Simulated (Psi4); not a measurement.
CH$_{3}$GeNO (SMILES O=C=[N][GeH3]), singlet, at a GFN2-xTB geometry.

Here is a job for Psi4.
```
memory 2 GB

molecule mol {
0 1
Ge   -1.106318   -0.058909   -0.012907
N     0.672749    0.035822    0.007849
C     1.858375    0.098955    0.021681
O     3.012279    0.160398    0.035143
H    -1.508030   -0.572885    1.329525
H    -1.590751    1.330066   -0.265377
H    -1.456754   -0.999753   -1.117296
}

set {
  basis def2-sv(p)
  reference rks
}

energy('cam-b3lyp')
print_variables()
```

**Question.** What does this run give for the nuclear repulsion energy, number of basis functions?

**Answer.** 
```yaml
nuclear_repulsion_energy: 231.1145 Eh
number_of_basis_functions: 80
```

**Question.** Roughly what does it cost on one core?

**Answer.** around 11 core-seconds (rough).
